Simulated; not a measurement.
Born–Oppenheimer molecular dynamics of CH$_{4}$F$_{2}$OTi (9 atoms, charge 0, multiplicity 1). It starts at the highest image of a converged band. Of that band: The profile has 2 maxima (images 5, 8) with wells between them (image 7): this band takes more than one step, which may be the mechanism or a detour left from its start path. A vibrational analysis at the climbing image gives one clearly imaginary mode, 1433i cm⁻¹: a first-order saddle point.

Level of theory: UKS PBE0-D4/def2-SVP.

* ensemble: NVE (velocity Verlet)
* time step: 0.5 fs
* steps asked: 200
* starting velocities drawn for: 300 K
* seed: 7498

First frame:

```xyz
9
Properties=species:S:1:pos:R:3
Ti -0.837 -0.742 -0.169
C 0.746 0.779 -0.051
O -0.334 -1.138 1.372
H 0.388 -0.181 0.975
F -2.425 0.003 -0.239
F -0.460 -1.953 -1.384
H 0.128 1.667 -0.264
H 1.311 0.489 -0.953
H 1.484 1.075 0.711
```

(1) How far do the bonds stretch over the last three quarters of this one trajectory? (Pairs bonded in most of those frames.)

Results:

(1) 
```
  bond  mean (Å)  spread (Å)  shortest  longest
Ti1–O3     1.587       0.024      1.55     1.63
Ti1–F5     1.781       0.024      1.73     1.81
Ti1–F6     1.780       0.029      1.73     1.82
 C2–H4     1.108       0.021      1.07     1.15
 C2–H7     1.109       0.022      1.06     1.15
 C2–H8     1.113       0.037      1.05     1.17
 C2–H9     1.105       0.026      1.06     1.15
```

Mean temperature of the second half: 856 K. The conserved energy stayed within 0.24 meV per atom of its start (net change 0.081 meV per atom), so the integration is sound. The kinetic energy rose, since the run started high on the potential surface and went downhill. It ends in pieces (CH4 + F2OTi), so much of that is their flight and rotation, not heat. A run of 0.1 ps of so small a system gives no equilibrium averages. The orbitals were unrestricted but ended closed-shell.

Run time: 17 min on 4 threads of Arm Neoverse N1, on a shared host, peak memory 0.37 GiB.
